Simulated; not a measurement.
Harmonic frequencies (cm⁻¹) at PBE0-D4/def2-TZVP from the program: 126, 130, 169, 261, 312, 493, 558, 652, 711, 840, 943, 1045, 1199, 1293, 1503, 2698, 3062, 3123.

Each molecule was computed in one conformer, which needn't be the lowest.

**Question.** Which molecule is it?
A. `N=C(O)Cl`
B. `B[SiH2][InH2]`
C. `[ZnH][S][GaH2]`
D. `[SH][Al]1[O]C[S]1`

**Answer.** D.

Wall-clock times of runs on species here: PBE0-D4/def2-TZVP vibrational analysis (4 runs), 37 s to 3.2 min each. They ran on 2 to 4 threads of various Arm Neoverse and Intel Xeon processors. Shared hosts; development build.
